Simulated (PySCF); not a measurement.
CH5FO3Si, SMILES O[Si](F)(O)OC. Heavy atoms are numbered as in [CH3:1][O:2][Si:3]([OH:4])([OH:5])[F:6]. Hydrogens are named by the atom that carries them.

Coordinates come from a r2SCAN-D4/def2-SVP optimisation. The structure was generated by enumeration, and PubChem lists no compound with its InChIKey, so it may never have been made. One conformer was computed; it need not be the lowest.

Level of theory: PBE/def2-TZVP in PySCF.

Atomic charges (e), one atom of each kind:

```csv
atom,IAO,meta-Löwdin
C1 (CH3),-0.22,-0.13
O2,-0.63,-0.59
Si3,1.73,1.61
O4 (OH),-0.78,-0.73
F6,-0.53,-0.50
H on C1,0.14,0.11
H on O4,0.38,0.36
```

Question: Give the Mayer and Wiberg (Löwdin basis) orders of the bonds. (An estimate is asked for; the answer gives what the named calculation found.)

Answer: 
| bond | Mayer | Wiberg |
|---|---|---|
| C1–O2 | 0.96 | 1.51 |
| O2–Si3 | 1.23 | 1.57 |
| Si3–O4 | 1.28 | 1.70 |
| Si3–O5 | 1.28 | 1.71 |
| Si3–F6 | 1.13 | 1.68 |
